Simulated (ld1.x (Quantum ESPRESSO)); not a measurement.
Logarithmic derivatives: uranium, TM

* Element: U (Z = 92)
* Generator: ld1.x (Quantum ESPRESSO) 7.5
* Type: norm-conserving Troullier–Martins (Kleinman–Bylander form)
* Functional: PBEsol
* Relativity: scalar-relativistic
* Frozen core: [Xe] 4f14 5d10
* Valence charge: 14
* Reference configuration: 5f3 6s2 6p6 6d1 7s0 7p0 (charge +2)
* Partial waves: 6s (bound): rc 1.40 bohr; 6p (bound): rc 2.75 bohr; 6d (bound): rc 3.50 bohr; 5f (bound): rc 1.30 bohr
* Local potential: all-electron potential smoothed inside 3.15 bohr (lloc = -2)
* Core correction: a·sin(br)/r model core inside 1.35 bohr

The phase is arctan(r·u′/u) with u = r·R(r), unwrapped; energies in Ry, scanned from -6 to 5 Ry. A pole is an energy at which the radial function vanishes at the test radius. The pseudo phase is shifted by a multiple of π to meet the all-electron one at the reference energy, and phase errors are pseudo minus all-electron; the curves can meet again beyond the range given. Levels narrower than the energy grid can be missing from the lists of poles.

| channel | radius (bohr) | reference energy (Ry) | poles, all-electron | poles, pseudo | unbroken range about the reference energy with phases within 0.05 rad | phase error 1 Ry above the reference energy (rad) |
| --- | --- | --- | --- | --- | --- | --- |
| s | 3.80 | -4.49 | -4.49, -0.18, 4.47 | -4.49, -0.05, 2.84 | below -1.6 | +0.001 |
| p | 3.80 | -2.67 | -2.63, 0.93 | -2.63, 1.04 | below -0.9 | +0.004 |
| d | 3.80 | -1.04 | -0.73, 2.73 | -0.73, 2.79 | below 0.6 | +0.004 |
| f | 3.80 | -1.20 | -1.17, 1.39 | -1.17, 1.87 | below -0.3 | +0.092 |

Phases in the s channel:

```
E (Ry)  all-electron   pseudo
 -6.00         1.447    1.447
 -5.74         1.443    1.444
 -5.48         1.439    1.439
 -5.22         1.434    1.434
 -4.96         1.428    1.428
 -4.70         1.419    1.420
 -4.44        -1.696   -1.696
 -4.18        -1.725   -1.725
 -3.92        -1.736   -1.735
 -3.66        -1.746   -1.746
 -3.40        -1.758   -1.757
 -3.14        -1.773   -1.772
 -2.88        -1.791   -1.790
 -2.62        -1.815   -1.813
 -2.36        -1.850   -1.845
 -2.10        -1.902   -1.892
 -1.84        -1.993   -1.972
 -1.58        -2.193   -2.131
 -1.32        -2.841   -2.575
 -1.06        -4.031   -3.722
 -0.80        -4.455   -4.346
 -0.54        -4.608   -4.553
 -0.28        -4.689   -4.654
 -0.02        -4.745   -4.718
  0.24        -4.790   -4.770
  0.50        -4.833   -4.819
  0.76        -4.882   -4.878
  1.02        -4.947   -4.970
  1.28        -5.049   -5.175
  1.54        -5.256   -6.050
  1.80        -5.834   -7.348
  2.06        -6.918   -7.639
  2.32        -7.404   -7.748
  2.58        -7.583   -7.809
  2.84        -7.673   -7.854
  3.10        -7.727   -7.894
  3.36        -7.764   -7.935
  3.62        -7.792   -7.987
  3.88        -7.814   -8.069
  4.14        -7.833   -8.243
  4.40        -7.850   -8.892
  4.66        -7.865  -10.292
  4.92        -7.880  -10.674
```

The run behind this took 3.1 s on one thread (processor not recorded).
